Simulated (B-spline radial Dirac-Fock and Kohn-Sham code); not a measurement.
## Compton profile of Rf⁹¹⁺

System: rutherfordium as Rf⁹¹⁺ in the configuration [Ne] 3s2 3p1 (predicted ground configuration).

These are calculated numbers from a radial atomic solver; the model is the impulse approximation on Dirac-Fock densities. pz is in atomic units of momentum; subshell profiles are per electron, for a selection of subshells; open shells are spread over both j values by their weights.

```
 pz   J total   J 2s1/2   J 2p1/2   J 2p3/2   J 3p3/2
  0    0.2429    0.0216    0.0102    0.0129    0.0289
0.8    0.2423    0.0216    0.0102    0.0129    0.0289
  1    0.2420    0.0216    0.0102    0.0129    0.0289
1.2    0.2415    0.0215    0.0102    0.0129    0.0289
1.4    0.2411    0.0215    0.0102    0.0129    0.0289
1.6    0.2405    0.0215    0.0102    0.0129    0.0289
1.8    0.2399    0.0215    0.0102    0.0129    0.0289
  2    0.2392    0.0214    0.0102    0.0129    0.0289
2.5    0.2371    0.0213    0.0102    0.0129    0.0289
  3    0.2347    0.0212    0.0102    0.0129    0.0288
  4    0.2287    0.0209    0.0102    0.0129    0.0287
  5    0.2214    0.0206    0.0102    0.0129    0.0284
  7    0.2042    0.0196    0.0102    0.0129    0.0271
 10    0.1759    0.0177    0.0101    0.0128    0.0234
 15    0.1360    0.0140   0.00990    0.0122    0.0139
 20    0.1100    0.0101   0.00943    0.0112   0.00614
 30   0.07531   0.00426   0.00777   0.00812   0.00170
 40   0.04825   0.00154   0.00570   0.00502   0.00157
 60   0.02017  0.000519   0.00256   0.00155  0.000690
100  0.006024  0.000408  0.000497  0.000156  6.91e-05
```

J(0) = 0.2429. The 3s1/2 subshell gives the largest part, 36 %.

Mean momentum ⟨p⟩ by subshell (a.u.): 1s1/2 145, 2s1/2 51.9, 2p1/2 66.2, 2p3/2 48.6, 3s1/2 27.1, 3p1/2 31.9, 3p3/2 26.8.
